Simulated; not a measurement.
Worked example: the step energy

An elementary step of C2H7AlClN, singlet (C₂H₇AlClN ([CH3][NH][Al]([CH3])[Cl]) → CH₃AlClN ([CH3][N][Al][Cl]) + CH₄; Al–C, N–H broken or loosened, C–H formed or tightened). “Start” and “end” are the PBE0-D4/def2-TZVP structures reached by relaxing down either side of its saddle point, with the molecules still in contact.

Basis: def2-TZVPP and def2-QZVPP; cores frozen in the correlated methods.

Energies in eV:

| quantity | end | start |
| --- | --- | --- |
| Hartree–Fock, triple zeta (X = 3) | -22742.00311 | -22745.25593 |
| Hartree–Fock, quadruple zeta (X = 4) | -22742.72061 | -22745.97884 |
| MP2 correlation, X = 3 | -23.02492 | -22.62749 |
| MP2 correlation, X = 4 | -24.73678 | -24.34981 |
| CCSD(T) correlation, X = 3 | -25.34515 | -25.01184 |

Problem. Work out the step energy at the basis limit: extrapolate Hartree–Fock as E(X) = E∞ + A exp(−7.88 √X) and the MP2 correlation as E(X) = E∞ + B X^−2.97 (the exponents that Neese and Valeev fitted for def2-TZVPP and QZVPP), then add CCSD(T) − MP2 in triple zeta.

Solution. Each step is linear, so take the differences first (end − start): Hartree–Fock 3.25282 (X = 3) and 3.25823 (X = 4); MP2 correlation -0.39743 and -0.38697; CCSD(T) correlation -0.33331.
Two points give E∞ = E(4) + w [E(4) − E(3)], with w = 1/(exp(7.88 (2 − √3)) − 1) = 0.1377 for Hartree–Fock and w = 1/((4/3)^2.97 − 1) = 0.7407 for the correlation.
Hartree–Fock: 3.25823 + 0.1377 × 0.00541 = 3.2590 eV.
MP2 correlation: -0.38697 + 0.7407 × 0.01046 = -0.3792 eV.
CCSD(T) − MP2: -0.33331 − (-0.39743) = 0.0641 eV.
Sum: 3.2590 + (-0.3792) + 0.0641 = 2.9439 eV, or 67.89 kcal/mol. Plain CCSD(T) in triple zeta gives 2.9195 eV, so the larger basis shifts the result by 0.0244 eV.

T1 diagnostic: at most 0.018.

Labels in which every atom is bracketed show which atoms are joined, not bond orders.

For scale, one of the runs: CCSD(T)/def2-TZVPP, 275 basis functions, launched by `dft run in.yaml --threads 8 --pin off --events-out ev --progress --plain --max-ram 19148MiB`. Hardware: 8 CPU threads of an Arm Neoverse V1, shared host. Wall time 2.2 min; peak host memory 7.2 GiB.
